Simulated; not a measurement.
`C[SiH](C)C#N` + HI → `C[SiH](C)I` + `C#N` at 600 K and 1 bar (ligand exchange at the Si–C bond).

Isolated molecules relaxed with PBE0-D4/def2-TZVP; ΔE leaves out vibrations. CCSD(T)/CBS is the MP2 limit (def2-TZVPP, def2-QZVPP) plus CCSD(T) − MP2 in def2-TZVPP, frozen cores. This one scheme is used for every species. Elements past krypton have def2 core potentials. For I outer-core shells are correlated without core-valence functions, which leaves a few kJ/mol of doubt a bond.

| species | CCSD(T)/CBS energy (Eh) | H − E (kJ/mol) | S (J/(mol·K)) |
| --- | --- | --- | --- |
| `C[SiH](C)C#N` | -462.17463 | 305.6 | 450.7 |
| HI | -298.03592 | 31.6 | 227.0 |
| `C[SiH](C)I` | -666.90817 | 279.9 | 446.6 |
| `C#N` | -93.32098 | 64.3 | 228.4 |

H − E and S are ideal-gas, rigid-rotor, harmonic terms from PBE0-D4/def2-TZVP. 1 Eh = 2625.50 kJ/mol, R = 8.31446 J/(mol·K).

By hand: ΔE, ΔH, ΔS and ΔG.

ΔE = (-666.90817) + (-93.32098) − (-462.17463) − (-298.03592) = -0.01860 Eh = -48.8 kJ/mol. Δ(H − E) = 279.9 + 64.3 − 305.6 − 31.6 = 7.0, so ΔH = -41.8 kJ/mol. ΔS = 446.6 + 228.4 − 450.7 − 227.0 = -2.7 J/(mol·K). ΔG = -41.8 − 600 × (-2.7)/1000 = -40.2 kJ/mol.

By hand: the equilibrium constant, and the temperature at which ΔG would vanish if ΔH and ΔS stayed fixed.

log₁₀ K = −ΔG/(RT ln 10) = 3.5. ΔG = 0 at ΔH/ΔS = 15481 K, far beyond where these terms or the molecules hold.

The number of gas molecules stays the same, so ΔS is small and ΔH decides. A doubt of 5 kJ/mol in ΔE shifts log₁₀ K by 0.4 here. These are equilibria of isolated gas molecules and say nothing of rates. Largest T1 diagnostic: 0.014 (customary marks: 0.02 for closed shells, 0.045 for open ones).

Wall times of runs on species here (2 to 12 atoms): PBE0-D4/def2-TZVPP single point (4 runs), 0.3 to 3.5 s each on 2 to 4 threads; PBE0-D4/def2-TZVP relaxation (4 runs), 1.3 to 21 s each on 2 to 4 threads; MP2/def2-QZVPP single point (2 runs), 21 to 24 s each on 4 threads; PBE0-D4/def2-TZVP vibrational analysis (4 runs), 3.6 s to 2.9 min each on 2 to 4 threads. The processor was Arm Neoverse V2 (where recorded). Some hosts were shared, and the program was a development build.
